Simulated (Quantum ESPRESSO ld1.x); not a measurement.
Values are calculated unless marked as measured or tabulated.
The run below uses ld1.x (Quantum ESPRESSO 7.5).

```
 &input
    atom='Fr',
    iswitch=1,
    rel=0,
    dft='SLA-PW-RW86-PBC',
    config='[Hg] 6p4',
    verbosity='high',
    prefix='ld1',
    max_out_wfc=37,
    file_charge='ld1.rho',
 /
```

Command: `OMP_NUM_THREADS=1 ld1.x < ld1.in > ld1.out`

Output (excerpt):

```
     Program LD1 v.7.5 starts

     --------------------------- All-electron run ----------------------------

     atomic number is 87.00
     dft =SLA-PW-RW86-PBC   lsd =0 sic =0 latt =0  beta=0.20 tr2=1.0E-14
     Exchange-correlation= SLA-PW-RW86-PBC
                           (   1   4  13   4   0   0   0)
     mesh =2009 r(mesh) =  99.29467 a.u. xmin = -7.00 dx = 0.00800
     1 Ry =  13.60569312 eV

     n l     nl                  e(Ry)          e(Ha)          e(eV)
     1 0     1S 1( 2.00)   -6574.040305402   -3287.020152701 -89444.3749735
     2 0     2S 1( 2.00)   -1126.100001155    -563.050000577 -15321.3710415
     2 1     2P 1( 6.00)   -1086.999413380    -543.499706690 -14789.3804433
     3 0     3S 1( 2.00)    -278.067984679    -139.033992340  -3783.3076669
     3 1     3P 1( 6.00)    -259.232402183    -129.616201092  -3527.0365116
     4 0     4S 1( 2.00)     -67.882433613     -33.941216806   -923.5875602
     4 1     4P 1( 6.00)     -59.387341114     -29.693670557   -808.0059386
     3 2     3D 1(10.00)    -224.110091578    -112.055045789  -3049.1731318
     5 0     5S 1( 2.00)     -15.011673075      -7.505836537   -204.2442171
     5 1     5P 1( 6.00)     -11.925170090      -5.962585045   -162.2502047
     4 2     4D 1(10.00)     -43.635929480     -21.817964740   -593.6970656
     6 0     6S 1( 2.00)      -3.477094939      -1.738547470    -47.3082867
     5 2     5D 1(10.00)      -6.677922202      -3.338961101    -90.8577602
     4 3     4F 1(14.00)     -22.050925080     -11.025462540   -300.0181197
     6 1     6P 1( 4.00)      -2.661032441      -1.330516221    -36.2051908

     final scf error:  1.5E-15 reached in  24 iterations

     Etot =  -44959.677938 Ry,  -22479.838969 Ha, -611707.580938 eV

     Ekin =   44950.094093 Ry,   22475.047047 Ha,  611577.186084 eV
     Encl = -106614.900111 Ry,  -53307.450055 Ha,-1450569.613243 eV
     Eh   =   17504.313377 Ry,    8752.156689 Ha,  238158.316140 eV
     Exc  =    -799.185298 Ry,    -399.592649 Ha,  -10873.469918 eV

     normalization and overlap integrals

     s(1S/1S) =  1.000000  <r> =   0.0174  <r2> =    0.0004  r(max) =   0.0116
     s(2S/2S) =  1.000000  <r> =   0.0729  <r2> =    0.0062  r(max) =   0.0627
     s(2P/2P) =  1.000000  <r> =   0.0616  <r2> =    0.0046  r(max) =   0.0485
     s(3S/3S) =  1.000000  <r> =   0.1824  <r2> =    0.0379  r(max) =   0.1703
     s(3P/3P) =  1.000000  <r> =   0.1733  <r2> =    0.0347  r(max) =   0.1598
     s(4S/4S) =  1.000000  <r> =   0.3937  <r2> =    0.1743  r(max) =   0.3731
     s(4P/4P) =  1.000000  <r> =   0.3946  <r2> =    0.1764  r(max) =   0.3701
     s(3D/3D) =  1.000000  <r> =   0.1506  <r2> =    0.0264  r(max) =   0.1247
     s(5S/5S) =  1.000000  <r> =   0.8395  <r2> =    0.7866  r(max) =   0.7914
     s(5P/5P) =  1.000000  <r> =   0.8846  <r2> =    0.8776  r(max) =   0.8172
     s(4D/4D) =  1.000000  <r> =   0.3943  <r2> =    0.1787  r(max) =   0.3585
     s(6S/6S) =  1.000000  <r> =   1.9053  <r2> =    4.0396  r(max) =   1.7473
     s(5D/5D) =  1.000000  <r> =   1.0182  <r2> =    1.1788  r(max) =   0.8995
     s(4F/4F) =  1.000000  <r> =   0.3896  <r2> =    0.1786  r(max) =   0.3104
     s(6P/6P) =  1.000000  <r> =   2.1381  <r2> =    5.1014  r(max) =   1.9388

     ------------------------ End of All-electron run ------------------------
```

Run on one thread of a shared host, so times are rough (Intel(R) Xeon(R) Processor @ 2.60GHz): 0.4 s of CPU time, 1.7 s wall, 24 iterations on 2009 mesh points.
